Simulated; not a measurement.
Basis-set extrapolation for C2H10BNSi (`CNB[SiH2]C`) (PBE0-D4/def2-TZVP geometry, frozen core, the Gaussian-basis code of the program). Multiplicity 1, RHF reference.

|  | def2-TZVPP | def2-QZVPP |
| --- | --- | --- |
| HF | -449.728536 | -449.745300 |
| MP2 correlation | -0.798029 | -0.850577 |
| CCSD(T) correlation | -0.894575 | not run |

Energies in hartree. Use E(X) = E(∞) + A·exp(−7.88·√X) for Hartree–Fock and E(X) = E(∞) + B·X^(−2.97) for correlation, with X = 3 and 4, and add CCSD(T) minus MP2 of the smaller set to the MP2 limit.

What is the CCSD(T) energy at the basis-set limit?

HF limit: -449.745300 + (-0.016764) × 0.13774 = -449.74761. MP2 limit: -0.850577 + (-0.052548) × 0.74074 = -0.88950. Higher-order term: -0.894575 − (-0.798029) = -0.09655. Total: -450.73366 hartree, 3.01 eV below CCSD(T)/def2-TZVPP.

Wall-clock times of runs on this molecule (15 atoms): PBE0-D4/def2-TZVPP single point, 2.7 s; CCSD(T)/def2-TZVPP single point, 6.9 min. They ran on 4 threads of Intel Xeon Platinum 8581C. The hosts were shared, so the times are rough. The program was a development build.
